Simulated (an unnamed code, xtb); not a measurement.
One start relaxed at several levels (xtb for GFN2-xTB, else the unnamed code in def2-TZVP; correlated levels with the program's default frozen cores; the unnamed code runs restricted): Al(Me)F2 (intended: SMILES [CH3][Al]([F])[F]), reference geometry (rough xTB geometry).

```xyz
7

Al    -0.6324     0.7358    -0.3683
C      0.5729    -0.6605     0.3319
H      1.1903    -1.0876    -0.4580
H     -0.0063    -1.4637     0.7864
H      1.2539    -0.2591     1.0821
F     -2.2756     0.6083    -0.2958
F     -0.1027     2.1268    -1.0781
```
Charge 0, spin multiplicity 1.

MP2 started from a stationary point reached with PBE-D3(BJ)/def2-TZVP. Bonds are judged by distance (1.2 times the sum of covalent radii, 1.32 for bridging hydrogen, 1.5 where pieces are held stiffly; atoms across a flat four-ring of two O, N, S or halogen bridges, and doubly bridged s-block atoms, are not joined).

| level | first stationary point | lowering from it (kcal/mol) | final structure | point group | Al–C bonds (Å) | Al–F bonds (Å) | C–H bonds (Å) | lowest mode (cm⁻¹) | rough cost (core-s, shared machine) |
|---|---|---|---|---|---|---|---|---|---|
| GFN2-xTB | very flat minimum (lowest mode 6 cm⁻¹; its symmetry is not resolved) | 0.0 | same bonds | Cs | 1.973 | 1.650 | 1.089 to 1.090 | 6 | - |
| PBE-D3(BJ) | minimum | 0.0 | same bonds | Cs | 1.938 | 1.663 | 1.098 to 1.100 | 25 | 80 |
| MP2 | very flat minimum (lowest mode 12 cm⁻¹; its symmetry is not resolved) | 0.0 | same bonds | Cs | 1.933 | 1.650 | 1.090 to 1.093 | 12 | 400 (from a pre-relaxed start) |
